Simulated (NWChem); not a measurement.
```csv
,SMILES,formula,geometry optimised at
A,[SH][Ba][F],BaHSF,PBE0/def2-SVP
B,[F][Zn]1[NH]C=[NH]->1,CH3FN2Zn,B3LYP/6-31G* (spherical d)
C,CO[Te][SiH3],CH6OSiTe,PBE0/def2-SVP
D,C=C(Br)I,C2H2BrI,PBE0/def2-SVP
```

**Question.** Rank by dipole moment, lowest first, as NWChem gives it at MN15/def2-SVP; def2 core potentials past Kr. Flexible species stand in one conformer each, which need not be the lowest.

**Answer.** D (1.10 D), C (1.42 D), B (4.99 D), A (8.58 D)
